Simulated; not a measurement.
Two isomers of CH4O2SSi: A = `O[SiH]1OCS1`, B = `O=C[SiH](O)S`.

Computed with an electronic-structure code on PBE0-D4/def2-TZVP structures; ΔE is electronic, products minus reactants. CBS: MP2 limit from def2 TZ/QZ plus the TZ coupled-cluster correction, frozen cores. DFT in def2-TZVPP. B3LYP here is the variant with VWN-RPA as its local correlation; programs differ in this. Each species was taken in one conformer, which may not be the lowest.

A:

Z-matrix (Å, degrees):
```
Si
O 1 1.661
C 1 2.349 2 36.6
O 1 1.625 2 116.2 3 121.7
S 1 2.123 2 85.2 3 2.2
H 1 1.473 2 114.3 3 -117.7
H 3 1.091 1 126.5 2 83.2
H 3 1.091 1 122.4 2 -87.4
H 4 0.960 1 117.6 2 -58.1
```

B:

Z-matrix (Å, degrees):
```
Si
C 1 1.922
S 1 2.125 2 109.0
O 1 1.632 2 103.1 3 123.0
H 1 1.480 2 113.0 3 -115.4
O 2 1.210 1 117.8 3 -116.3
H 2 1.113 1 122.6 3 61.3
H 3 1.345 1 94.3 2 55.3
H 4 0.965 1 112.2 2 -5.7
```

Which is lower in electronic energy at CCSD(T)/CBS, and by how much? (Best estimate.)

The program gave: A, by 28.9 kcal/mol.

Give E(B) − E(A) in kcal/mol with B3LYP-D4, B2PLYP, CCSD/def2-TZVPP, MP2/def2-TZVPP, r2SCAN-D4, PBE-D4, HF/def2-TZVPP. (Best estimate.)

The program gave: B3LYP-D4 25.1, B2PLYP 26.7, CCSD/def2-TZVPP 28.0, MP2/def2-TZVPP 30.9, r2SCAN-D4 28.3, PBE-D4 26.0, HF/def2-TZVPP 25.7. None reverses the order clearly.

Largest T1 diagnostic: 0.014.

In def2-TZVPP, CCSD(T) changes the Hartree–Fock value by +2.2 kcal/mol (the triples alone add −0.1 kcal/mol) and MP2 changes it by +5.2 kcal/mol. From PBE to PBE0 (25 % exact exchange), in def2-TZVPP and without D4, E(B) − E(A) moves by +3.5 kcal/mol.

Wall times of runs on species here (9 atoms): PBE-D4/def2-TZVPP single point (2 runs), 1.6 to 2.5 s each; r2SCAN-D4/def2-TZVPP single point (2 runs), 2.6 to 4.4 s each; PBE0-D4/def2-TZVP relaxation (2 runs), 26 to 36 s each; PBE0-D4/def2-TZVP vibrational analysis, 2.8 min. They ran on 4 threads of Intel Xeon Platinum 8259CL or Intel Xeon Platinum 8488C. The hosts were shared, so the times are rough. The program was a development build.
